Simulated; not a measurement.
Reaction (ligand exchange at the Si–S bond): `N[Si@@H](F)S[Si@@H](N)F` + CH₃NH₂ → `CN[SiH](N)F` + `N[SiH](F)S`

Isolated molecules relaxed with PBE0-D4/def2-TZVP; ΔE leaves out vibrations. CCSD(T)/CBS adds triple-zeta CCSD(T) − MP2 to the extrapolated MP2 energy (def2 sets, frozen cores). DFT in def2-TZVPP. Each species was taken in one conformer, which may not be the lowest.

Is it downhill or uphill in electronic energy at CCSD(T)/CBS, and by how much? (Estimate.)

The calculation gave: Downhill: ΔE = -3.5 kJ/mol.

What do these levels give: ωB97X-V, ωB97M-V, revPBE, r2SCAN, RPA@PBE/def2-TZVPP, HF/CBS(def2)? (Estimate.)

Computed: ωB97X-V -2.7, ωB97M-V -3.1, revPBE 1.9, r2SCAN -1.0, RPA@PBE/def2-TZVPP -8.1, HF/CBS(def2) -14.5 kJ/mol.

Largest T1 diagnostic among the species: 0.011.

Leaving LDA and LC-ωPBE aside and taking each functional with its dispersion term where it has one, the values, not all of them listed here, spread over 14.8 kJ/mol, from CAM-B3LYP-D4 to revPBE-D4. LDA lies −6.9 kJ/mol from PBE without D4. The D4 term adds +6.3 kJ/mol with B3LYP and +3.5 kJ/mol with PBE0; it sums over pairs of atoms, weighted by their polarisabilities, and B3LYP, whose exchange is more repulsive, gets the larger term.

B3LYP here is the variant with VWN-RPA as its local correlation; programs differ in this.

Wall-clock times of runs on species here: PBE0-D4/def2-TZVP vibrational analysis (4 runs), 25 s to 3.3 min each. They ran on 2 to 4 threads of Arm Neoverse V2 or Intel Xeon 6975P-C (where recorded), plus one NVIDIA H100 GPU for one of the runs. Some shared hosts and GPUs; development build.
